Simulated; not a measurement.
Reactions of BFGeH4O (`B[O][GeH2][F]`).

Isolated molecules relaxed with PBE0-D4/def2-TZVP; ΔE leaves out vibrations. CCSD(T)/CBS adds triple-zeta CCSD(T) − MP2 to the extrapolated MP2 energy (def2 sets, frozen cores). This one scheme is used for every species. DFT in def2-TZVPP. For Br, Ge outer-core shells are correlated without core-valence functions, which leaves a few kJ/mol of doubt a bond. Scalar relativity is left out up to krypton. One conformer a species, not always the lowest. Close contacts that the SMILES don't draw, and that count in the energies: H···B 1.34 Å in `BB[SiH2]O`.

```tsv
reaction	ωB97X-V (eV)	PBE-D4 (eV)
`B[O][GeH2][F]` + NH₃ → `[NH2][GeH2][F]` + `BO`	0.15	0.11
`B[O][GeH2][F]` + NH₃ → `BN` + `[OH][GeH2][F]`	-0.08	-0.15
`B[O][GeH2][F]` → `[F][GeH]` + `BO`	1.64	1.38
`B[O][GeH2][F]` + H₂ → `B[O][GeH3]` + H–F	0.56	0.49
`B[O][GeH2][F]` + `B[SiH2]O` → `BB[SiH2]O` + `[OH][GeH2][F]`	1.20	0.72
`B[O][GeH2][F]` + H–F → `[F][GeH2][F]` + `BO`	-0.38	-0.38
`B[O][GeH2][F]` + `O[SiH](O)F` → `B[Si](O)(O)F` + `[OH][GeH2][F]`	1.72	1.65
`B[O][GeH2][F]` + CH₄ → `B[O][GeH2][CH3]` + H–F	0.90	0.80
`B[O][GeH2][F]` + HBr → `[F][GeH2][Br]` + `BO`	-0.48	-0.57
`B[O][GeH2][F]` + `OB[SiH3]` → `BOB[SiH3]` + `[OH][GeH2][F]`	0.33	0.38
```

Q: Give the CCSD(T)/CBS values in the same order. (Best estimate.)

A: the program gave: 0.15, -0.06, 1.57, 0.48, 1.07, -0.28, 1.75, 0.77, -0.47, 0.31 eV.

Largest T1 diagnostic: 0.014, for `OB[SiH3]`.

Wall-clock times of runs on species here (2 to 11 atoms): PBE-D4/def2-TZVPP single point (21 runs), 0.1 to 3.2 s each on 2 to 4 threads; PBE0-D4/def2-TZVP vibrational analysis (20 runs), 0.15 s to 2.1 min each on 2 threads. They ran on various AMD EPYC and Arm Neoverse processors (where recorded). Some hosts were shared with other jobs. The program was a development build.
